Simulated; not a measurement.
Reactions of Cl₂GeH₄SSi, SMILES `Cl[SiH2][S][GeH2][Cl]`.

Calculated with an electronic-structure code (gas phase, PBE0-D4/def2-TZVP geometries, no zero-point term in ΔE). CBS: MP2 limit from def2 TZ/QZ plus the TZ coupled-cluster correction, frozen cores. This one scheme is used for every species. DFT in def2-TZVPP. B3LYP here is the variant with VWN-RPA as its local correlation; programs differ in this. No spin–orbit coupling; open shells (•) take unrestricted orbitals. For Ge outer-core shells are correlated without core-valence functions, which leaves a few kJ/mol of doubt a bond. Scalar relativity is left out up to krypton. Each species was taken in one conformer, which may not be the lowest.

```tsv
reaction	B2PLYP (eV)	CCSD/CBS(def2) (eV)	B3LYP-D4 (eV)	r2SCAN-D4 (eV)	CCSD(T)/CBS(def2) (eV)
`Cl[SiH2][S][GeH2][Cl]` + CH₃NH₂ → `CN[SiH2]Cl` + `[SH][GeH2][Cl]`	-0.06	-0.01	-0.01	0.01	0.02
`Cl[SiH2][S][GeH2][Cl]` + `BN` → `BN[SiH2]Cl` + `[SH][GeH2][Cl]`	0.13	0.15	0.20	0.22	0.19
`Cl[SiH2][S][GeH2][Cl]` + `NC=O` → `N[C](=O)[GeH2][Cl]` + `S[SiH2]Cl`	0.65	0.70	0.68	0.66	0.69
`Cl[SiH2][S][GeH2][Cl]` + `O[SiH](O)S` → `O[SiH](O)S[SiH2]Cl` + `[SH][GeH2][Cl]`	-0.04	-0.02	-0.02	-0.05	-0.02
`Cl[SiH2][S][GeH2][Cl]` + `F[Si](F)(S)Cl` → `F[Si](F)(Cl)[S][GeH2][Cl]` + `S[SiH2]Cl`	0.03	0.04	0.01	0.02	0.04
`Cl[SiH2][S][GeH2][Cl]` + CH₃NH₂ → `C[NH][GeH2][Cl]` + `S[SiH2]Cl`	0.33	0.35	0.40	0.39	0.37
`Cl[SiH2][S][GeH2][Cl]` + `[SiH3]`• → `Cl[SiH][S][GeH2][Cl]`• + SiH₄	-0.10	-0.04	-0.15	-0.11	-0.06
`Cl[SiH2][S][GeH2][Cl]` + HCl → `[Cl][GeH2][Cl]` + `S[SiH2]Cl`	-0.24	-0.17	-0.16	-0.18	-0.13
`Cl[SiH2][S][GeH2][Cl]` + `CC[NH][GeH3]` → `CC[N]([GeH3])[SiH2]Cl` + `[SH][GeH2][Cl]`	-0.10	-0.11	-0.11	-0.06	-0.11
`Cl[SiH2][S][GeH2][Cl]` + `BNCC` → `BN(CC)[SiH2]Cl` + `[SH][GeH2][Cl]`	0.20	0.19	0.22	0.25	0.21
```

Largest T1 diagnostic: 0.016, for `NC=O`.

Wall-clock times of runs on species here (2 to 16 atoms): PBE0-D4/def2-TZVPP single point (23 runs), 0.2 to 24 s each on 2 to 4 threads, plus one NVIDIA H100 GPU for 4 of the runs; PBE0-D4/def2-TZVP vibrational analysis (18 runs), 1.5 s to 2.9 min each on 2 to 4 threads, plus one NVIDIA H100 GPU for 3 of the runs. They ran on various AMD EPYC, Arm Neoverse and Intel Xeon processors (where recorded). Some hosts and some GPUs were shared, and the program was a development build.
